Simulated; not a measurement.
Results of a calculation; reference values are marked as such.
Question: The mean radii <r> (bohr) of the occupied orbitals of an atom or ion are listed with their occupations. Level of theory: scalar-relativistic Kohn-Sham, PBE, spin-polarised, spherical densities, point nucleus (a radial shooting solver on a logarithmic mesh with Libxc functionals).

| orbital | occ. | <r> |
|---|---|---|
| 1s up | 1 | 0.01528 |
| 1s down | 1 | 0.01528 |
| 2s up | 1 | 0.06428 |
| 2s down | 1 | 0.06428 |
| 2p up | 3 | 0.05883 |
| 2p down | 3 | 0.05883 |
| 3s up | 1 | 0.1659 |
| 3s down | 1 | 0.1659 |
| 3p up | 3 | 0.1685 |
| 3p down | 3 | 0.1685 |
| 3d up | 5 | 0.1528 |
| 3d down | 5 | 0.1528 |
| 4s up | 1 | 0.3632 |
| 4s down | 1 | 0.3632 |
| 4p up | 3 | 0.3884 |
| 4p down | 3 | 0.3884 |
| 4d up | 5 | 0.4064 |
| 4d down | 5 | 0.4064 |
| 4f up | 7 | 0.4178 |
| 4f down | 7 | 0.4177 |
| 5s up | 1 | 0.7885 |
| 5s down | 1 | 0.7885 |
| 5p up | 3 | 0.8951 |
| 5p down | 3 | 0.8949 |
| 5d up | 5 | 1.124 |
| 5d down | 5 | 1.121 |
| 6s up | 1 | 1.956 |
| 6s down | 1 | 1.950 |
| 6p up | 3 | 2.625 |
| 6p down | 2 | 2.647 |

Name the element and its charge.

Answer: Z = 85, astatine, charge 0: At in [Hg] 6p(up 3, down 2). The 1s radius gives Z: for a bare nucleus <r> = (2 gamma + 1)/(2Z) with gamma = sqrt(1 - (Z/c)^2), 0.01511 bohr for Z = 85, and screening makes it slightly larger (0.01528 here). The occupations add up to 85, and the charge is Z minus that.

Run time: the calculation behind this took 0.43 s (wall time) on one thread (processor not recorded).
